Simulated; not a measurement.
Fr3+, 84 electrons, occupied as [Hg] 6p4.

Method: Dirac Kohn-Sham, PBE, spin-unpolarised, spherical densities, point nucleus; open shells are shared between the two j in proportion to 2j + 1; speed of light set to 102.777 atomic units (0.75 times the physical value, a model run); computed with a radial shooting solver on a logarithmic mesh with Libxc functionals.

Energy parts (eV):
part                       energy
total                  -729011.13
kinetic                1157051.25
electron-nucleus      -2133603.32
Hartree                 260803.12
exchange-correlation    -13262.19

Orbitals (lengths in bohr, moments of r in powers of bohr; <r^-3> diverges for s and p1/2):
| orbital | occ. | eigenvalue (eV) | <r^4> | <1/r> | <r^-3> | <r> |
|---|---|---|---|---|---|---|
| 1s1/2 | 2 | -117432.9 | 1.522e-07 | 161.4 | - | 0.01205 |
| 2s1/2 | 2 | -23144.47 | 0.00001858 | 43.11 | - | 0.05010 |
| 2p1/2 | 2 | -22142.80 | 9.885e-06 | 42.47 | - | 0.03885 |
| 2p3/2 | 4 | -14925.84 | 0.00003475 | 22.06 | 34060 | 0.05833 |
| 3s1/2 | 2 | -5726.244 | 0.0007426 | 14.29 | - | 0.1369 |
| 3p1/2 | 2 | -5316.542 | 0.0006235 | 14.01 | - | 0.1278 |
| 3p3/2 | 4 | -3657.593 | 0.001568 | 8.747 | 8802 | 0.1642 |
| 3d3/2 | 4 | -3124.691 | 0.001005 | 8.609 | 1523 | 0.1416 |
| 3d5/2 | 6 | -2877.809 | 0.001246 | 7.936 | 992.4 | 0.1510 |
| 4s1/2 | 2 | -1431.922 | 0.01635 | 5.689 | - | 0.3056 |
| 4p1/2 | 2 | -1257.015 | 0.01679 | 5.501 | - | 0.3042 |
| 4p3/2 | 4 | -831.5357 | 0.03923 | 3.779 | 2283 | 0.3785 |
| 4d3/2 | 4 | -598.9663 | 0.04336 | 3.567 | 370.0 | 0.3790 |
| 4d5/2 | 6 | -542.9066 | 0.05287 | 3.331 | 230.1 | 0.3991 |
| 4f5/2 | 6 | -251.1557 | 0.06834 | 3.008 | 52.19 | 0.4009 |
| 4f7/2 | 8 | -238.5352 | 0.07546 | 2.925 | 46.93 | 0.4114 |
| 5s1/2 | 2 | -315.3909 | 0.3367 | 2.320 | - | 0.6589 |
| 5p1/2 | 2 | -250.8063 | 0.4206 | 2.164 | - | 0.6912 |
| 5p3/2 | 4 | -159.1466 | 1.033 | 1.572 | 479.7 | 0.8653 |
| 5d3/2 | 4 | -84.0969 | 2.179 | 1.309 | 58.97 | 1.016 |
| 5d5/2 | 6 | -75.4343 | 2.762 | 1.224 | 35.46 | 1.076 |
| 6s1/2 | 2 | -65.6245 | 9.106 | 0.9148 | - | 1.500 |
| 6p1/2 | 1.33333 | -48.1351 | 15.33 | 0.7952 | - | 1.694 |
| 6p3/2 | 2.66667 | -34.1669 | 39.92 | 0.5935 | 70.35 | 2.160 |

The highest occupied level is 6p3/2 at -34.167 eV. The density falls to 0.001 e/bohr^3 at r = 3.73 bohr.

Timing: the calculation behind this took 0.26 s (wall time) on one thread (processor not recorded).
